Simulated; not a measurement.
One composition, many first guesses: CH7Si2, drawn as [SiH2]C[SiH3]. Multiplicity 2 throughout.

Start A:

```xyz
10

Si     1.7206     0.4377     0.1903
C      0.2158    -0.6319    -0.2464
Si    -1.4435     0.1009     0.3141
H      2.9853    -0.1866    -0.1951
H      1.6112     1.8045    -0.3035
H      0.1929    -0.7837    -1.3282
H      0.3390    -1.6221     0.1953
H     -2.5453    -0.7953    -0.0586
H     -1.6496     1.3966    -0.3362
H     -1.4264     0.2798     1.7683
```
Charge 0, spin multiplicity 2.

The numbers are results of B3LYP (VWN5)/def2-TZVP, unrestricted, not measurements.

|  | start | first stationary point | final structure | point group; torsions Si1-C2-Si3-H8, H4-Si1-C2-Si3 (°) | ΔE (kcal/mol) |
|---|---|---|---|---|---|
| A | reference geometry (rough xTB geometry) | minimum | same bonds | C1; 176, 173 | 1.0 |
| B | torsions set: Si1-C2-Si3-H8 = 120 deg, H4-Si1-C2-Si3 = 180 deg | minimum | same bonds | C1; 176, 172 | 1.0 |
| C | torsions set: Si1-C2-Si3-H8 = 0 deg, H4-Si1-C2-Si3 = 90 deg | minimum | same bonds | C1; -56, 65 | 1.0 |
| D | flat 2D drawing taken as the geometry | saddle of order 1 or more | separated CH4Si + H3Si (closest contact H···H 6.2 Å) | C2v | 54.2 |
| E | torsions set: Si1-C2-Si3-H8 = 0 deg, H4-Si1-C2-Si3 = 180 deg | minimum | same bonds | C1; 57, 172 | 1.0 |
| F | torsions set: Si1-C2-Si3-H8 = 90 deg, H4-Si1-C2-Si3 = 0 deg | minimum | same bonds | Cs; 60, -61 | 0.0 |
| G | torsions set: Si1-C2-Si3-H8 = -60 deg, H4-Si1-C2-Si3 = -60 deg | minimum | same bonds | Cs; -60, -61 | 0.0 |

ΔE is the electronic energy of the final structure above the lowest one found. Bonds are judged by distance (1.2 times the sum of covalent radii, 1.32 for bridging hydrogen, 1.5 where pieces are held stiffly; atoms across a flat four-ring of two O, N, S or halogen bridges, and doubly bridged s-block atoms, are not joined). These are local relaxations, not a global search.
D: Which piece holds the spin is not read from the run.
